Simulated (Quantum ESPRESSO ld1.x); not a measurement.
Lr21+, configuration [Hg] 5f2 (the NIST ground configuration). Calculated with ld1.x of Quantum ESPRESSO 7.5: Dirac Kohn-Sham, PW91, spin-unpolarised, spherical densities, point nucleus; open shells fill j = l - 1/2 first.

Normalised radial functions P(r) = r R(r) (large component), r in bohr:

| r | 5s1/2 | 5p3/2 | 5d5/2 |
|---|---|---|---|
| 0.0005582 | 0.1677 | 0.0018 | 0.0000 |
| 0.0008462 | 0.2117 | 0.0038 | 0.0000 |
| 0.001283 | 0.2614 | 0.0080 | 0.0001 |
| 0.001945 | 0.3113 | 0.0167 | 0.0002 |
| 0.002948 | 0.3495 | 0.0343 | 0.0006 |
| 0.004433 | 0.3534 | 0.0674 | 0.0020 |
| 0.00672 | 0.2890 | 0.1287 | 0.0061 |
| 0.01019 | 0.1173 | 0.2293 | 0.0183 |
| 0.01544 | -0.1664 | 0.3656 | 0.0514 |
| 0.02341 | -0.4553 | 0.4805 | 0.1317 |
| 0.0352 | -0.4760 | 0.4250 | 0.2893 |
| 0.05336 | 0.0277 | 0.0231 | 0.5171 |
| 0.08088 | 0.6831 | -0.5588 | 0.6176 |
| 0.1226 | 0.3254 | -0.4919 | 0.2051 |
| 0.1859 | -0.8903 | 0.5626 | -0.6446 |
| 0.2795 | -0.4406 | 0.7839 | -0.7153 |
| 0.4237 | 1.4202 | -0.8225 | 0.6189 |
| 0.6423 | 1.3604 | -1.5227 | 1.4692 |
| 0.9736 | 0.3097 | -0.5781 | 0.7619 |
| 1.476 | 0.0142 | -0.0507 | 0.1070 |
| 2.219 | 0.0001 | -0.0007 | 0.0028 |

5s1/2: eigenvalue -973.95 eV, 4 radial nodes at r = 0.0123, 0.0525, 0.137, 0.308 bohr, <r> = 0.526 bohr, 90 % of the charge inside 0.738 bohr. 5p3/2: eigenvalue -758.77 eV, 3 radial nodes at r = 0.0542, 0.152, 0.352 bohr, <r> = 0.609 bohr, 90 % of the charge inside 0.858 bohr. 5d5/2: eigenvalue -609.01 eV, 2 radial nodes at r = 0.136, 0.359 bohr, <r> = 0.663 bohr, 90 % of the charge inside 0.944 bohr.

Time and hardware: the calculation behind this took 2 s of wall time on one thread (processor not recorded).
